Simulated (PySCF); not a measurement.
Values are calculated unless marked as measured or tabulated.
# SiGeH4ClO2

The system: SiGeH4ClO2, a small molecule (built as: Ge site whose three back bonds go to OSiH3, OH, Cl); neutral, doublet. The structure, one conformer, was relaxed in the gas phase by PBE0-D3(BJ)/def2-SVP. No frequency run checks that it is a minimum.

SMILES: [OH][Ge]([Cl])[O][SiH3]

```xyz
9

Ge    0.213    0.844    1.394
O     0.487   -0.280    0.051
Si    0.228   -0.286   -1.601
O     0.003   -0.206    2.804
Cl   -1.650    1.916    1.033
H     1.090    0.736   -2.267
H     0.592   -1.643   -2.098
H    -1.202    0.002   -1.912
H     0.282   -1.107    2.587
```
(Å; atoms numbered from 1)

EPR values by unrestricted B3LYP, IGLO-III on Cl O Si, def2-TZVP-core on Ge, pcH-1 on H (-core: s and p functions uncontracted, three tight s functions added).

(1) Predict g and the largest hyperfine couplings. Where does the spin sit?

(2) How do the isotropic couplings move with BHandHLYP?

Answers

(1) g = 1.9976, 2.0025, 2.0036. The spin sits on Ge1 (64 %, bonded to 1 Cl + 2 O) by Mulliken populations.
| atom | isotope | isotropic (MHz) | dipolar, principal values (MHz) |
| --- | --- | --- | --- |
| Ge1 | 73Ge | -513.5 | -39.8, 19.3, 20.5 |
| Cl5 | 35Cl | 38.2 | -35.0, -34.5, 69.6 |
| O4 | 17O | -53.6 | -43.9, 21.7, 22.3 |
| O2 | 17O | -51.9 | -33.3, 16.4, 16.9 |
| H9 | 1H | 0.0 | -11.4, -2.6, 14.1 |
| H7 | 1H | 8.1 | -1.1, -0.7, 1.9 |

(2) Ge1 -513.5 to -541.2 MHz, Cl5 38.2 to 40.7 MHz, O4 -53.6 to -58.6 MHz, O2 -51.9 to -56.4 MHz.

Hyperfine couplings lack scalar relativity, which matters from Cu on.

Two timed runs behind this (inputs of 9 atoms) needed 3.1 min of wall time each, on one thread of Arm Neoverse V1. The hosts were shared, so the times are rough.
